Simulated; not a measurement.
Results of a calculation; reference values are marked as such.
All-electron atom: U7+ in [Kr] 4d10 4f14 5s2 5p5 5d10 6s2 6p6 (not the ground configuration).

Level of theory: scalar-relativistic Kohn-Sham, PBEsol, spin-polarised, spherical densities, finite nucleus; open shells are filled with parallel spins first (spin-orbit coupling, left out, can overturn this in heavy ions); Fermi nuclear charge, rms radius 5.8571 fm (a radial shooting solver on a logarithmic mesh with Libxc functionals).

Energy parts (Ry):
total: -55874.3062
kinetic: 65616.2607
electron-nucleus: -140733.3372
Hartree: 20164.3518
exchange-correlation: -921.5814

Orbitals (lengths in bohr, moments of r in powers of bohr; <r^-3> diverges for s and p1/2; r(max) is where P^2 peaks):
| orbital | occ. | eigenvalue (Ry) | <r> | r(max) | <r^-3> |
|---|---|---|---|---|---|
| 1s up | 1 | -8525.006 | 0.01366 | 0.008134 | - |
| 1s down | 1 | -8524.986 | 0.01366 | 0.008134 | - |
| 2s up | 1 | -1600.549 | 0.05735 | 0.04833 | - |
| 2s down | 1 | -1600.538 | 0.05735 | 0.04833 | - |
| 2p up | 3 | -1332.305 | 0.05341 | 0.04127 | 47470 |
| 2p down | 3 | -1332.289 | 0.05341 | 0.04128 | 47470 |
| 3s up | 1 | -409.9812 | 0.1479 | 0.1368 | - |
| 3s down | 1 | -409.9683 | 0.1479 | 0.1368 | - |
| 3p up | 3 | -335.4651 | 0.1521 | 0.1395 | 11510 |
| 3p down | 3 | -335.4509 | 0.1521 | 0.1395 | 11510 |
| 3d up | 5 | -270.5221 | 0.1384 | 0.1140 | 1280 |
| 3d down | 5 | -270.5083 | 0.1384 | 0.1140 | 1280 |
| 4s up | 1 | -110.1767 | 0.3203 | 0.3045 | - |
| 4s down | 1 | -110.1560 | 0.3203 | 0.3045 | - |
| 4p up | 3 | -85.80338 | 0.3449 | 0.3253 | 3030 |
| 4p down | 3 | -85.78183 | 0.3448 | 0.3254 | 3030 |
| 4d up | 5 | -61.19437 | 0.3578 | 0.3284 | 307.2 |
| 4d down | 5 | -61.17043 | 0.3577 | 0.3284 | 307.3 |
| 4f up | 7 | -35.11788 | 0.3539 | 0.2851 | 68.68 |
| 4f down | 7 | -35.09181 | 0.3537 | 0.2851 | 68.73 |
| 5s up | 1 | -30.24471 | 0.6627 | 0.6314 | - |
| 5s down | 1 | -30.15583 | 0.6627 | 0.6312 | - |
| 5p up | 3 | -22.58811 | 0.7417 | 0.6997 | 738.5 |
| 5p down | 2 | -22.50009 | 0.7422 | 0.6996 | 737.8 |
| 5d up | 5 | -14.43201 | 0.8564 | 0.7855 | 63.29 |
| 5d down | 5 | -14.35659 | 0.8580 | 0.7861 | 63.00 |
| 6s up | 1 | -9.73743 | 1.358 | 1.291 | - |
| 6s down | 1 | -9.72126 | 1.360 | 1.292 | - |
| 6p up | 3 | -7.51301 | 1.571 | 1.486 | 168.4 |
| 6p down | 3 | -7.50238 | 1.573 | 1.488 | 168.0 |

The highest occupied level is 6p down at -102.08 eV. The spin density at the nucleus is -1.551 e/bohr^3 (1s -8.927, 2s 2.530, 3s 2.934, 4s 1.967, 5s -6.890, 6s 6.835). The density falls to 0.001 e/bohr^3 at r = 3.08 bohr. Summed over all electrons, <r^2> = 37.97 bohr^2, which gives a Langevin (diamagnetic) susceptibility term of -30.1 x 10^-6 cm^3/mol.

Cost: the run behind this took 0.31 s of wall time on one thread (processor not recorded).
